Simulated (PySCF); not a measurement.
Predicted microwave data (PBE0/pcSseg-1 in PySCF (dipole) on a GFN2-xTB geometry, gas phase) for one isomer of C4H5F3:

* Rotational constants: A = 3675, B = 2477, C = 1926 MHz
* Dipole components: |μa| = 1.23 D, |μb| = 1.52 D, |μc| = 1.44 D
* Inertial defect: -79.13 u·Å²
* κ: -0.37

Question: Which structure is it? (One computed conformer of each.)
A. `[CH2:1]=[C:2]([F:3])[C@@H:4]([F:5])[CH2:6][F:7]` with C1–C2–C4–F5 -3°, C2–C4–C6–F7 160°
B. `C[C@]1(F)CC1(F)F` (1,1,2-trifluoro-2-methylcyclopropane)

Answer: B. It is C[C@]1(F)CC1(F)F, an asymmetric top, point group C1. The candidates at the same level (rigid rotor, commonest isotopes):

```tsv
SMILES	A (MHz)	B (MHz)	C (MHz)	μa (D)	μb (D)	μc (D)	Δ (u·Å²)	point group	rotor
C[C@]1(F)CC1(F)F	3675	2477	1926	1.23	1.52	1.44	-79.13	C1	asymmetric top
C=C(F)[C@@H](F)CF	4126	1818	1360	1.35	0.23	0.74	-28.73	C1	asymmetric top
```

`C=C(F)[C@@H](F)CF` has C 29 % too low. No structure here is proved a minimum.

Time and hardware: of two timed runs behind this (PBE0/pcSseg-1 NMR shielding; inputs of 12 atoms), the shorter needed 12 s of wall time and the longer 38 s, on one thread of AMD EPYC (where recorded). Some hosts were shared with other jobs, which can slow a run.
